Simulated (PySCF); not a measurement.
## Adiabatic ionisation energy: calculation against experiment

Energies: ωB97X-D3(BJ)/ma-def2-TZVP (PySCF, density fitting, integration grid level 2) on PBE0-D3(BJ)/def2-SVP structures. Zero-point energies come from unscaled PBE0-D3(BJ)/def2-SVP harmonic frequencies.

| molecule | computed / eV | measured / eV | difference |
| --- | --- | --- | --- |
| `CN(C)BN(C)C` (C4H13BN2) | 7.79 | 7.76 | 0.03 |
| `C=CN1CC1` (C4H7N) | 7.84 | 8.20 | -0.36 |
| pyrrolidine, `C1CCNC1` (C4H9N) | 7.90 | 8.41 | -0.51 |
| pyridazine, `c1ccnnc1` (C4H4N2) | 8.63 | 8.74 | -0.11 |
| 3-fluorotoluene, `Cc1cccc(F)c1` (C7H7F) | 8.76 | 8.91 | -0.15 |
| `FCc1ccccc1` (C7H7F) | 8.94 | 9.20 | -0.26 |
| 1,2-dichloroethane, `ClCCCl` (C2H4Cl2) | 11.03 | 11.07 | -0.04 |
| formic acid, `O=CO` (CH2O2) | 11.21 | 11.33 | -0.12 |
| ethane, `CC` (C2H6) | 11.42 | 11.52 | -0.10 |
| methane, `C` (CH4) | 12.57 | 12.61 | -0.04 |
| water, `O` (H2O) | 12.57 | 12.62 | -0.05 |

Measured values: NIST Chemistry WebBook, evaluated or the median of agreeing entries. Mean signed difference -0.16 eV, mean absolute 0.16 eV, over these rows.

pyrrolidine: the gap is larger than usual, and may come from another state, site, conformer or species, from an onset or band maximum that doesn't mark the energy named, from the functional or basis, or from an outlying measurement.

**Question.** What do calculation and experiment give for cyclobutane, `C1CCC1` (C4H8)?

**Answer.** Computed 9.69 eV, measured 9.80 eV.

Timing: 12 timed runs behind this (inputs of 3 to 20 atoms) took 6.3 s to 56 min of wall time each (median 8.5 min), on one thread of various Arm Neoverse and Intel Xeon processors. The hosts were shared with other jobs.
